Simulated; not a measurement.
Spin states of [Si(OH)4]+, started from a rough parent molecule geometry. Each multiplicity (2, 4) was relaxed separately from this start (or a copy with other small noise):

```xyz
9

O      0.7442     1.2015    -0.8518
Si     0.0123     0.0472    -0.0112
O     -1.0379     0.6926     1.0387
O     -0.6732    -0.9988    -1.0869
O      0.9933    -0.9275     0.9149
H      0.9360     1.9741    -0.4172
H     -1.4126     0.1835     1.7493
H     -1.1277    -0.6291    -1.8306
H      1.5656    -1.5433     0.4949
```

Charge 1. Energies are electronic, without zero-point terms. Only these multiplicities were tried. The multiplicity alone is fixed; the spatial state is the one that the search reached.

What spin state does PBE0/def2-TZVP (unrestricted) prefer here?

Doublet < quartet. The doublet lies lowest; the quartet follows 117.3 kcal/mol above it.

| state | ΔE (kcal/mol) | <S²> | point group | bonding | Hessian |
|---|---|---|---|---|---|
| doublet | 0.0 | 0.76 | C2 | same bonds, four-coordinate with largest angles of 124° and 112° | minimum |
| quartet | 117.3 | 3.77 | C1 | same bonds, four-coordinate with largest angles of 172° and 108° | minimum |

- doublet: distances Si2–O1 1.578 Å, Si2–O3 1.678 Å, Si2–O4 1.678 Å, Si2–O5 1.578 Å; angles at Si2 84, 109, 109, 112, 112, 124°.
- quartet: distances Si2–O1 1.690 Å, Si2–O3 1.687 Å, Si2–O4 1.790 Å, Si2–O5 1.792 Å; angles at Si2 76, 77, 97, 101, 108, 172°.
